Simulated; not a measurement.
Problem. Isoelectronic series with 35 electrons, all held in the configuration [Ar] 3d10 4s2 4p5, which need not be the ground one along the series. All-electron calculation, Dirac Kohn-Sham, LDA (Slater exchange, Perdew-Wang correlation), spin-unpolarised, spherical densities, finite nucleus; open shells fill j = l - 1/2 first; Fermi nuclear charge, rms radius of each element as measured or else 0.836 A^(1/3) + 0.57 fm. Program: a radial shooting solver on a logarithmic mesh with Libxc functionals. Total energies (hartree) and mean radii <r> (bohr):

ion,E (hartree),4p3/2,4p1/2
Ac54+,-23520.2887,0.3236,0.2996
Th55+,-24157.3532,0.3187,0.2945
U57+,-25466.6182,0.3093,0.2845
Np58+,-26139.7186,0.3048,0.2797
Pu59+,-26823.6629,0.3004,0.2750
Am60+,-27520.6947,0.2962,0.2705
Cm61+,-28231.0270,0.2920,0.2660
Bk62+,-28953.7659,0.2880,0.2616
Cf63+,-29689.5060,0.2840,0.2574

Estimate the row of Pa56+.

Solution. E (hartree) -24806.6398; 4p3/2 0.3140; 4p1/2 0.2894.

Run times: 10 timed runs behind this took 0.11 s of wall time each, on one thread (processor not recorded).
